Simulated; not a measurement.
Results of a calculation; reference values are marked as such.
All-electron atom: Lr3+ in [Hg] 5f14 6p5.75 6f0.25 (fractional occupations, a model configuration). Level of theory: non-relativistic Kohn-Sham, exchange-only PBE, spin-polarised, spherical densities, point nucleus; open shells are filled with parallel spins first (spin-orbit coupling, left out, can overturn this in heavy ions); relativity is left out, which matters for an element this heavy (a radial shooting solver on a logarithmic mesh with Libxc functionals).

Local quantities along the radius. ELF = 1/(1 + alpha^2) is the electron localisation function; alpha = (tau - tau_W)/tau_unif compares the Pauli kinetic energy density with that of the uniform gas (summed over spins); s = |grad rho|/(2 (3 pi^2)^(1/3) rho^(4/3)) is the reduced gradient; -r V(r) is the screened charge that the Kohn-Sham potential of spin up presents (atomic units); r v_xc is r times the local exchange-correlation potential of spin up (hartree bohr).

| r (bohr) | ELF | alpha | s | -r V(r) | r v_xc |
|---|---|---|---|---|---|
| 0.0009385 | 0.999 | 0.02673 | 0.3838 | 102.4 | -0.1160 |
| 0.001303 | 0.999 | 0.02957 | 0.3933 | 102.1 | -0.1446 |
| 0.001809 | 0.999 | 0.03403 | 0.4069 | 101.8 | -0.1819 |
| 0.002511 | 0.998 | 0.04138 | 0.4263 | 101.3 | -0.2292 |
| 0.003485 | 0.997 | 0.05432 | 0.4541 | 100.6 | -0.2869 |
| 0.004838 | 0.994 | 0.07922 | 0.4941 | 99.73 | -0.3532 |
| 0.006716 | 0.983 | 0.1329 | 0.5504 | 98.50 | -0.4227 |
| 0.009324 | 0.934 | 0.2647 | 0.6223 | 96.85 | -0.4849 |
| 0.01294 | 0.730 | 0.6082 | 0.6763 | 94.67 | -0.5289 |
| 0.01811 | 0.389 | 1.253 | 0.5813 | 91.75 | -0.5575 |
| 0.02514 | 0.386 | 1.261 | 0.3283 | 88.12 | -0.6355 |
| 0.0349 | 0.643 | 0.7451 | 0.2755 | 83.59 | -0.8053 |
| 0.04845 | 0.668 | 0.7045 | 0.3870 | 77.98 | -0.9195 |
| 0.06726 | 0.417 | 1.182 | 0.3759 | 71.23 | -0.9475 |
| 0.09337 | 0.518 | 0.9655 | 0.2188 | 63.49 | -1.105 |
| 0.1296 | 0.643 | 0.7447 | 0.3467 | 54.87 | -1.252 |
| 0.1799 | 0.355 | 1.348 | 0.3110 | 45.61 | -1.204 |
| 0.2498 | 0.642 | 0.7464 | 0.2113 | 36.43 | -1.460 |
| 0.3467 | 0.586 | 0.8407 | 0.5246 | 27.86 | -1.396 |
| 0.4813 | 0.292 | 1.558 | 0.2504 | 20.25 | -1.194 |
| 0.6682 | 0.703 | 0.6504 | 0.3087 | 13.86 | -1.473 |
| 0.9276 | 0.464 | 1.076 | 0.5510 | 8.985 | -1.290 |
| 1.288 | 0.433 | 1.144 | 0.5667 | 6.069 | -1.137 |
| 1.787 | 0.579 | 0.8525 | 0.9299 | 4.526 | -0.9499 |
| 2.481 | 0.254 | 1.715 | 2.082 | 3.787 | -0.6324 |
| 3.445 | 0.004 | 16.31 | 3.577 | 3.595 | -0.5348 |
| 4.782 | 0.003 | 17.27 | 2.053 | 3.377 | -0.3551 |
| 6.638 | 0.002 | 24.19 | 4.372 | 3.349 | -0.3450 |
| 9.215 | 0.000 | 80.94 | 14.04 | 3.270 | -0.2698 |

On this mesh the ELF has minima near r = 0.021, 0.079, 0.18, 0.48, 1.1 bohr, which separate the shells, and maxima near 0.041 (0.70), 0.13 (0.64), 0.29 (0.72), 0.67 (0.70), 1.8 (0.58).

Timing: the calculation behind this took 0.41 s of wall time on one thread (processor not recorded).
